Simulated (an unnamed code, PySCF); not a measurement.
Gas-phase reaction (SMILES): C[C@H]1CO1 + H+ → C[C@H]1C[OH+]1; protonation at O, whose ΔH is minus the proton affinity.

Geometries: B3LYP-D3(BJ)/def2-TZVP minima from the unnamed code. Cores are frozen in the correlated levels unless marked. Spin-orbit coupling is left out. No relativistic terms. CBS marks a two-point X^-3 extrapolation of the correlation energy; Hartree-Fock from the larger set. [CCSD(T)-MP2]/basis is that difference in the basis named. Thermal terms are rigid-rotor harmonic-oscillator values from B3LYP-D3(BJ) frequencies (PySCF) at 298.15 K and 1 atm. 1 Eh = 627.5095 kcal/mol. The proton has no electrons: its energy is zero and its thermal terms are those of translation.

```csv
species,"E, RI-MP2/CBS(cc-pVTZ,cc-pVQZ)+[CCSD(T)-MP2]/cc-pVTZ (unnamed code) (Eh)","E, PBE0-D4/def2-TZVPD (unnamed code + dftd4) (Eh)",H - E (Eh),G - E (Eh)
C[C@H]1CO1,-192.89121,-192.96578,0.09061,0.05888
H+,0.00000,0.00000,0.00236,-0.01000
C[C@H]1C[OH+]1,-193.20559,-193.27846,0.10338,0.07109
```

Q: Work out ΔE and ΔH, ΔG, ΔS and the equilibrium constant at 298.15 K at the first level, then ΔH at the second.

A: 
1. ΔE = [(-193.20559)] - [(-192.89121) + (0.00000)] = -0.31438 Eh = -197.3 kcal/mol at RI-MP2/CBS(cc-pVTZ,cc-pVQZ)+[CCSD(T)-MP2]/cc-pVTZ.
2. The terms H - E add up to 0.01041 Eh, so ΔH = (-0.31438 + (0.01041))×627.5095 = -190.7 kcal/mol.
3. The terms G - E add up to 0.02221 Eh, so ΔG = -183.3 kcal/mol, and ΔS = (0.01041 - (0.02221))×627509.5/298.15 = -24.8 cal/(mol K).
4. log10 K = -ΔG/(RT ln 10) = 134.4, with RT ln 10 = 1.3642 kcal/mol.
5. At PBE0-D4/def2-TZVPD the same steps give ΔE = -196.2 and ΔH = -189.7 kcal/mol, a shift of about +1 from the first level.
6. These values are not checked against measurement here, since the tables used lack a sound gas-phase enthalpy of formation for at least one species, or one in the same ion convention.
